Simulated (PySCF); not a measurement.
# Ionisation energy of Th⁷¹⁺ by level of theory

Th⁷¹⁺ [Ar] 3d1 [3d3/2^1, M_J = 3/2] → Th⁷²⁺ [Ar], as a difference of total energies. Computed with PySCF 2.14 in an even-tempered Gaussian basis (15 s from 26 bohr⁻², ratio 2.8; 13 p from 34 bohr⁻², ratio 2.8; 8 d from 34 bohr⁻², ratio 2.8; 3 f from 100 bohr⁻², ratio 3), with the two-component X2C-1e Hamiltonian. Correlated levels: [Ne] frozen; the 72 highest virtual spinors dropped. "Screened" scales the spin-orbit matrix elements by Boettger's factors to mimic the two-electron term; Breit and QED terms are absent.

```csv
method,ionisation energy (eV)
GHF (spin-free),8612.3
GMP2 (spin-free),8611.9
GHF (screened spin-orbit),8727.7
GMP2 (screened spin-orbit),8727.3
```

Breit and QED terms and the two-electron picture change are absent.

The spin-free rows lack the spin-orbit shift.

For comparison: 8720 ± 60 eV (theoretical estimate listed by NIST; NIST Atomic Spectra Database, ionization energies).
